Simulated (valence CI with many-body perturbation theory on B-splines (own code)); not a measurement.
**Level structure of Bh⁸³⁺**

Level of theory: relativistic CI+MBPT: six valence electrons over a frozen Dirac-Fock core [Ar], radial functions for each j: 7 s, 7 p, 8 d, 6 f, 4 g, 1 h, with the one-electron correlation potential Σ1 (screened to all orders), the two-electron term Σ2, the three-electron term Σ3, Breit, model QED; selected single and double excitations, second order for the rest, scaled by the run's own slope (own B-spline code, finite nucleus).

No measured spectrum was set against this ion. As an estimate, large intervals hold to a few tenths of a per cent, small ones and those within an open d or f shell to about a per cent. Among the levels kept, up to 360 cm⁻¹ of a level comes from second order outside the variational space, and about a tenth of that is noise between levels of different J, which matters for small intervals. The list stops below the first excitations out of the core. Only levels of the ground parity were solved; by the run's estimate the other parity begins above the list, which can be wrong where configurations are misplaced.

Levels 1 to 11 of 11, with energies above the lowest level, (3d3/2^4 3d5/2^2) J=4. "Leading %" is the weight of the configuration and term that name the level; weights of strongly mixed levels are sums over their largest components and can fall short, and the name can then belong to a minority configuration. In the jj column 3d3/2^4 stands for four electrons in 3d with j = 3/2. Lifetimes count E1, E2, E3, M1 and M2 decay at the calculated energies, and are blank where another channel may lead or the interval is too uncertain; long ones can be off by a factor of two.

```csv
No.,Configuration,Term,J,E (eV),Leading %,Second component,Lifetime,Leading jj
1,3d⁶,³F,4,0.00,43,22 % 3d⁶ ⁵D,,3d3/2^4 3d5/2^2 (100 %)
2,3d⁶,³P,2,14.78,34,23 % 3d⁶ ³D,9.19 s,3d3/2^4 3d5/2^2 (100 %)
3,3d⁶,³P,0,49.72,60,32 % 3d⁶ ¹S,31.6 ms,3d3/2^4 3d5/2^2 (99 %)
4,3d⁶,⁵D,4,387.96,47,23 % 3d⁶ ³H,1.59 ns,3d3/2^3 3d5/2^3 (100 %)
5,3d⁶,⁵D,3,389.21,51,32 % 3d⁶ ³F,1.35 ns,3d3/2^3 3d5/2^3 (100 %)
6,3d⁶,³H,6,396.49,62,38 % 3d⁶ ¹I,19.7 μs,3d3/2^3 3d5/2^3 (100 %)
7,3d⁶,⁵D,1,398.31,38,32 % 3d⁶ ³P,1.16 ns,3d3/2^3 3d5/2^3 (100 %)
8,3d⁶,³G,5,398.36,63,37 % 3d⁶ ³H,7.56 ns,3d3/2^3 3d5/2^3 (100 %)
9,3d⁶,³F,2,413.14,46,29 % 3d⁶ ³P,2.64 ns,3d3/2^3 3d5/2^3 (100 %)
10,3d⁶,³D,3,414.98,35,24 % 3d⁶ ¹F,5.13 ns,3d3/2^3 3d5/2^3 (100 %)
11,3d⁶,³P,0,428.38,50,44 % 3d⁶ ¹S,,3d3/2^3 3d5/2^3 (99 %)
```

The ionisation energy to 3d⁵ ²D5/2 of the next ion comes out as 11775 eV (NIST: 11780 ± 190 eV (theoretical)). All 11 levels together are meant to be complete up to 430.19 eV.

Run time: the run behind this took 2.9 min of wall time on one thread of Intel Xeon at 2.3 GHz. The host was shared, so the time is rough.
